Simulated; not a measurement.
Saddle point of C3H10Si, singlet (C₃H₁₀Si (CC[SiH2]C) → CH₄Si ([CH3][SiH]) + C₂H₆ (CC); bonds formed: C2–H4; bonds broken: Si1–C2, Si1–H4), PBE0-D4/def2-TZVP structure:

| atom | x (Å) | y (Å) | z (Å) |
| --- | --- | --- | --- |
| Si1 | -0.2460 | 1.6067 | 0.2913 |
| C2 | 1.0447 | -0.2591 | 0.4283 |
| C3 | 1.0082 | -1.1713 | -0.7740 |
| H4 | 1.0088 | 1.0643 | -0.3470 |
| H5 | -0.0101 | 1.7955 | 1.7520 |
| C6 | -1.8265 | 0.6117 | 0.0180 |
| H7 | 0.4614 | -0.6412 | 1.2648 |
| H8 | 2.0540 | -0.0391 | 0.7780 |
| H9 | 1.4966 | -2.1258 | -0.5555 |
| H10 | 1.5182 | -0.7318 | -1.6361 |
| H11 | -0.0179 | -1.3928 | -1.0752 |
| H12 | -1.9186 | -0.2485 | 0.6876 |
| H13 | -2.6871 | 1.2661 | 0.1839 |
| H14 | -1.8857 | 0.2655 | -1.0162 |

Energies are electronic, without zero-point energy. Barriers and step energies count from the start structure reached by relaxing down the imaginary mode; all methods use the PBE0-D4 structures, on which another method's saddle can fall below an end. Computed with an electronic-structure code (basis: def2-TZVPP, with def2-QZVPP for the basis limit); correlated methods freeze the cores. B3LYP uses VWN-RPA correlation. Extrapolation: Hartree–Fock as exp(−7.88 √X), correlation as X^−2.97.

```
      method  barrier (kJ/mol)  step energy (kJ/mol)
       SPW92             258.4                 212.3
      PBE-D4             267.1                 201.0
     BLYP-D4             273.9                 189.9
   r2SCAN-D4                 ?                 220.8
      B97M-V             293.0                 207.0
     PBE0-D4             295.3                 215.6
    B3LYP-D4                 ?                 203.6
  r2SCAN0-D4                 ?                 227.0
    BHLYP-D4             330.9                 218.3
CAM-B3LYP-D4             316.0                 215.1
     wB97X-V             322.8                 224.2
     wB97M-V             309.6                 209.6
      B2PLYP             304.8                 212.7
    PBE-QIDH             315.2                 229.3
  RPA on PBE             297.6                 203.3
          HF             381.2                 223.4
         MP2             308.7                 226.9
        CCSD             319.1                 213.1
     CCSD(T)             304.6                 211.8
```

Task: Fill in the withheld barriers. (To be estimated.)

Result: By the calculation: B3LYP-D4 297.2; r2SCAN-D4 288.1; r2SCAN0-D4 307.7 kJ/mol. Each is the energy of the saddle less that of the start structure, by the same method.

For comparison, the barrier by CCSD(T) at an estimated basis limit (MP2 extrapolated from triple and quadruple zeta, plus CCSD(T) − MP2 in triple zeta) is 304.7 kJ/mol.

T1 diagnostic: at most 0.014. The restricted Hartree–Fock reference is unstable towards an unrestricted one at one or more of these structures.

Losses and insertions of silylenes and their heavier kin drive the gas-phase chemistry of silicon and germanium vapour deposition.

Labels in which every atom is bracketed show which atoms are joined, not bond orders.

For scale, one of the runs: CCSD(T)/def2-TZVPP, 275 basis functions, launched by `dft run in.yaml --threads 4 --pin off --events-out ev --progress --plain --max-ram 9574MiB`. Time: 2.2 min of wall clock on 4 CPU threads of an Arm Neoverse V2; the host was shared. Peak host memory: 7.4 GiB.
